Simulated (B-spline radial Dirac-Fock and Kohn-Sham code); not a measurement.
## Form factor and incoherent scattering function of Es⁴⁵⁺

System: einsteinium as Es⁴⁵⁺, configuration [Kr] 4d10 4f8.

These are calculated numbers from a B-spline atomic structure program; the model is Dirac-Fock orbitals of the configuration average with a finite nucleus. f₀ is the Fourier transform of the spherical electron density, S the Waller-Hartree incoherent function, and s = sin θ/λ.

| s (Å⁻¹) | f₀ | S |
| --- | --- | --- |
| 0 | 54.000 | 0.000 |
| 0.03 | 53.981 | 0.014 |
| 0.04 | 53.966 | 0.025 |
| 0.05 | 53.947 | 0.039 |
| 0.06 | 53.924 | 0.056 |
| 0.07 | 53.896 | 0.076 |
| 0.09 | 53.828 | 0.125 |
| 0.11 | 53.744 | 0.186 |
| 0.14 | 53.586 | 0.301 |
| 0.17 | 53.391 | 0.442 |
| 0.21 | 53.074 | 0.671 |
| 0.26 | 52.591 | 1.019 |
| 0.33 | 51.756 | 1.615 |
| 0.4 | 50.750 | 2.326 |
| 0.5 | 49.049 | 3.512 |
| 0.62 | 46.666 | 5.140 |
| 0.76 | 43.543 | 7.220 |
| 0.94 | 39.242 | 10.004 |
| 1.16 | 33.988 | 13.337 |
| 1.44 | 27.975 | 17.225 |
| 1.77 | 22.459 | 21.247 |
| 2.19 | 17.900 | 25.677 |
| 2.71 | 14.749 | 30.310 |

f₀ starts at the number of electrons, 54, and has fallen to half at s ≈ 1.50 Å⁻¹. The sum of ⟨r²⟩ over the electrons is 2.884 bohr².
